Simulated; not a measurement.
Values are calculated unless marked as measured or tabulated.
Al+, 12 electrons, occupied as [Ne] 3s2.

Code: a radial shooting solver on a logarithmic mesh with Libxc functionals. Model: scalar-relativistic Kohn-Sham, OLYP, spin-unpolarised, spherical densities, finite nucleus; Fermi nuclear charge, rms radius 3.061 fm.

Energy parts (hartree):
total: -242.61570
kinetic: 243.08467
electron-nucleus: -576.62897
Hartree: 109.33784
exchange-correlation: -18.40924

Orbitals (lengths in bohr, moments of r in powers of bohr; <r^-3> diverges for s and p1/2; r(max) is where P^2 peaks):
| orbital | occ. | eigenvalue (hartree) | r(max) | <1/r> | <r^-3> |
|---|---|---|---|---|---|
| 1s | 2 | -55.84689 | 0.07837 | 12.63 | - |
| 2s | 2 | -4.30733 | 0.4965 | 2.345 | - |
| 2p | 6 | -2.88303 | 0.4291 | 2.214 | 35.82 |
| 3s | 2 | -0.53592 | 2.034 | 0.5582 | - |
| 3p | 0 | -0.32776 | 2.397 | 0.4449 | 1.811 |

The highest occupied level is 3s at -14.583 eV. The electron density at the nucleus is 1504 e/bohr^3 (large components only). Summed over all electrons, <r^2> = 16.99 bohr^2, which gives a Langevin (diamagnetic) susceptibility term of -13.5 x 10^-6 cm^3/mol. For comparison, the ionisation energy in NIST's Atomic Spectra Database is 18.829 eV (measured). In exact Kohn-Sham theory the highest level is minus the ionisation energy, but local and semilocal functionals leave it too shallow, through self-interaction and a potential that decays too fast; potentials with the right tail come closer. The density falls to 0.001 e/bohr^3 at r = 3.90 bohr.

The run behind this needed 0.08 s of wall time on one thread (processor not recorded).
